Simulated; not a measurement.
The numbers below are computed, except where a source is named.
Polarisability of the hassium ion Hs+, [Rn] 5f14 6d5 7s2, at imaginary frequency. Code: a radial shooting solver on a logarithmic mesh with Libxc functionals. Model: non-relativistic Kohn-Sham, exchange-only LDA, spin-polarised, spherical densities, point nucleus; open shells are filled with parallel spins first (spin-orbit coupling, left out, can overturn this in heavy ions); relativity is left out, which matters for an element this heavy. Response by self-consistent Sternheimer equations with the Hartree and adiabatic exchange-only LDA kernel.

| w (hartree) | alpha1(iw) (bohr^3) |
|---|---|
| 0.00266 | 61.47 |
| 0.0143 | 61.09 |
| 0.0360 | 59.11 |
| 0.0697 | 53.88 |
| 0.118 | 45.01 |
| 0.186 | 34.31 |
| 0.280 | 24.44 |
| 0.413 | 16.85 |
| 0.605 | 11.44 |
| 0.892 | 7.576 |
| 1.35 | 4.756 |
| 2.12 | 2.720 |
| 3.59 | 1.355 |
| 6.94 | 0.5358 |
| 17.5 | 0.1255 |

Static values: alpha1 = 61.48 bohr^3 (9.111 angstrom^3; uncoupled 127.4). C6 = 666.4, triple-dipole C9 = 27420 atomic units. One-pole (London) frequency 4 C6 / (3 alpha1^2) = 0.235 hartree, against 0.361 for minus the highest occupied eigenvalue. The dipole shielding factor is 0.990, as the force sum rule N/Z = 0.991 demands.

Cost: the calculation behind this took 3.5 s of wall time on one thread (processor not recorded).
